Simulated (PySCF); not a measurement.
Unrelated species, one level of theory. Method used: TDDFT PBE0/def2-SVPD, vertical, gas phase, core orbitals frozen in the response in PySCF 2.14.0, density-fitted response routines. Geometries: PBE0-D3(BJ)/def2-SVP; one conformer of each isolated species. Triplets are in the Tamm–Dancoff approximation. Relativistic effects are left out although some hold elements past zinc.

Question: Rank by computed HOMO energy, highest first.
A. `Brc1ccncc1`
B. `CC1(F)CC1`
C. `C=C1CC(C#CC)C1`
D. `C12([C@@H](C)C1)C=CC=C2`
E. `C1[C@H]2[C@@H](C)[C@H](C=C2)C=1`

Answer: D (-6.13 eV), E (-6.47 eV), C (-7.08 eV), A (-7.77 eV), B (-7.92 eV).

```tsv
SMILES	HOMO (eV)	first f ≥ 0.01 (nm)	α (au)	S1 (eV)	LUMO (eV)	gap (eV)	S1 mainly
C[C@H]1CC12C=CC=C2	-6.13	261	91.1	4.76	-0.62	5.51	H→L (99%)
C[C@H]1[C@H]2C=C[C@@H]1C=C2	-6.47	217	84.3	4.95	-0.39	6.08	H→L (98%)
C=C1CC(C#CC)C1	-7.08	195	97.7	6.32	0.15	7.23	H-1→L (51%)
Brc1ccncc1	-7.77	228	84.5	4.84	-1.27	6.49	H→L (99%)
CC1(F)CC1	-7.92	165	48.2	7.50	0.79	8.71	H→L (98%)
```

H and L stand for HOMO and LUMO.

- `C[C@H]1CC12C=CC=C2`: Löwdin shares by element: HOMO carbon 86% or more; LUMO carbon 66% or more (atoms not listed hold the other 34%).
- `C[C@H]1[C@H]2C=C[C@@H]1C=C2`: Löwdin shares by element: HOMO carbon 85% or more; LUMO carbon 67% or more (atoms not listed hold the other 33%).
- `C=C1CC(C#CC)C1`: Löwdin shares by element: HOMO carbon 67% or more (atoms not listed hold the other 33%); LUMO carbon 67% or more (atoms not listed hold the other 33%).
- `Brc1ccncc1`: Löwdin shares by element: HOMO nitrogen 60%, carbon 26% or more; LUMO carbon 46% or more, nitrogen 21% (atoms not listed hold the other 33%).
- `CC1(F)CC1`: Löwdin shares by element: HOMO carbon 63% or more, fluorine 18% (atoms not listed hold the other 20%); LUMO carbon 45% or more, hydrogen 13% or more (atoms not listed hold the other 42%).

Run times: 5 timed runs behind this (TDDFT PBE0/def2-SVPD; inputs of 11 to 18 atoms) took 32 s to 2.6 min of wall time each (median 64 s), on one thread of Arm Neoverse V1 (where recorded). Some hosts were shared, so the times are rough.
